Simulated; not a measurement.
The plutonium ion Pu70+, 24 electrons, occupied as [Ne] 3s2 3p4 3d6 4d2 (not the ground configuration).

Calculated with a radial shooting solver on a logarithmic mesh with Libxc functionals: Dirac Kohn-Sham, PBEsol, spin-unpolarised, spherical densities, finite nucleus; open shells are shared between the two j in proportion to 2j + 1; Fermi nuclear charge, rms radius 5.8948 fm.

Energy parts (eV):
part                       energy
total                  -656721.85
kinetic                 838237.95
electron-nucleus      -1566027.44
Hartree                  78722.90
exchange-correlation     -7655.26

Orbitals (lengths in bohr, moments of r in powers of bohr; r(max) is where P^2 peaks):
| orbital | occ. | eigenvalue (eV) | <1/r> | <r^4> | r(max) |
|---|---|---|---|---|---|
| 1s1/2 | 2 | -127372.0 | 127.3 | 1.748e-07 | 0.007819 |
| 2s1/2 | 2 | -28273.64 | 32.53 | 0.00002287 | 0.04687 |
| 2p1/2 | 2 | -27553.99 | 32.50 | 0.00001290 | 0.03319 |
| 2p3/2 | 4 | -23240.53 | 23.51 | 0.00002500 | 0.04231 |
| 3s1/2 | 2 | -10640.66 | 12.34 | 0.0006989 | 0.1297 |
| 3p1/2 | 1.33333 | -10339.26 | 12.26 | 0.0005756 | 0.1194 |
| 3p3/2 | 2.66667 | -9239.873 | 9.842 | 0.0008944 | 0.1362 |
| 3d3/2 | 2.4 | -8804.636 | 9.701 | 0.0005273 | 0.1035 |
| 3d5/2 | 3.6 | -8574.170 | 9.224 | 0.0005974 | 0.1079 |
| 4s1/2 | 0 | -5438.811 | 6.176 | 0.008683 | 0.2658 |
| 4p1/2 | 0 | -5305.857 | 6.120 | 0.008087 | 0.2585 |
| 4p3/2 | 0 | -4895.499 | 5.217 | 0.01116 | 0.2832 |
| 4d3/2 | 0.8 | -4709.218 | 5.126 | 0.009160 | 0.2623 |
| 4d5/2 | 1.2 | -4620.578 | 4.943 | 0.009958 | 0.2688 |
| 4f5/2 | 0 | -4438.978 | 4.806 | 0.005893 | 0.2085 |
| 4f7/2 | 0 | -4406.194 | 4.734 | 0.006134 | 0.2112 |
| 5d3/2 | 0 | -2938.133 | 3.180 | 0.06952 | 0.4700 |
| 5d5/2 | 0 | -2894.352 | 3.090 | 0.07406 | 0.4784 |

The highest occupied level is 4d5/2 at -4620.6 eV. The configuration is held as typed, so some empty levels lie below it. The density falls to 0.001 e/bohr^3 at r = 0.69 bohr. Summed over all electrons, <r^2> = 0.4338 bohr^2, which gives a Langevin (diamagnetic) susceptibility term of -0.344 x 10^-6 cm^3/mol. The electron density at the nucleus is 7.166e+06 e/bohr^3.

Run time: the run behind this took 0.09 s on one thread (processor not recorded).
